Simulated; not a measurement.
Reactions of `[F][AlH][SiH2]Cl`.

Gas-phase electronic energies from the program, PBE0-D4/def2-TZVP geometries. CBS: MP2 limit from def2 TZ/QZ plus the TZ coupled-cluster correction, frozen cores. This one scheme is used for every species. DFT in def2-TZVPP. B3LYP here is the variant with VWN-RPA as its local correlation; programs differ in this. Elements past krypton have def2 core potentials. For Ge, Se, Sn outer-core shells are correlated without core-valence functions, which leaves a few kJ/mol of doubt a bond. Scalar relativity is left out up to krypton. Each species was taken in one conformer, which may not be the lowest.

```tsv
reaction	B3LYP-D4 (kcal/mol)	ωB97X-V (kcal/mol)	r2SCAN-D4 (kcal/mol)	CCSD(T)/CBS(def2) (kcal/mol)
`[F][AlH][SiH2]Cl` + H₂Se → `Cl[SiH2][SeH]` + `[F][AlH2]`	-13.3	-13.4	-13.5	-14.5
`[F][AlH][SiH2]Cl` + `C[SiH3]` → `C[SiH2][AlH][F]` + `[SiH3]Cl`	0.8	0.5	0.4	0.4
`[F][AlH][SiH2]Cl` + `C=C[Si](N)(O)O` → `O[SiH2][AlH][F]` + `C=C[Si](N)(O)Cl`	4.5	4.7	4.5	5.0
`[F][AlH][SiH2]Cl` + HCl → `Cl[SiH2]Cl` + `[F][AlH2]`	-22.8	-23.2	-23.0	-23.2
`[F][AlH][SiH2]Cl` + `CNC(C)C` → `CC(C)N(C)[SiH2]Cl` + `[F][AlH2]`	-16.4	-15.7	-14.9	-16.3
`[F][AlH][SiH2]Cl` + `CN[SiH2]F` → `CN([SiH2]F)[SiH2]Cl` + `[F][AlH2]`	-15.5	-15.3	-14.7	-16.3
`[F][AlH][SiH2]Cl` + `[NH2][GeH2][Cl]` → `Cl[SiH2][NH][GeH2][Cl]` + `[F][AlH2]`	-16.3	-16.1	-15.1	-16.9
`[F][AlH][SiH2]Cl` + `O=[CH][SnH3]` → `O=[CH][AlH][F]` + `Cl[SiH2][SnH3]`	-7.4	-7.5	-6.7	-8.3
`[F][AlH][SiH2]Cl` + `NC[SiH2][GeH3]` → `NC[SiH2][SiH2]Cl` + `[F][AlH][GeH3]`	-2.7	-2.6	-3.0	-2.5
`[F][AlH][SiH2]Cl` + `B[C](=C)[AlH2]` → `B[C](=C)[AlH][F]` + `[AlH2][SiH2]Cl`	-0.7	-0.6	-0.9	-0.7
```

Largest T1 diagnostic: 0.016, for `O=[CH][SnH3]`.

Wall times of runs on species here (2 to 19 atoms): PBE0-D4/def2-TZVPP single point (27 runs), 0.2 to 7 s each on 2 to 4 threads, plus one NVIDIA H100 GPU for 5 of the runs; PBE0-D4/def2-TZVP vibrational analysis (21 runs), 1.5 s to 3.5 min each on 2 to 4 threads. They ran on various AMD EPYC, Arm Neoverse and Intel Xeon processors (where recorded). Some hosts and some GPUs were shared, so the times are rough. The program was a development build.
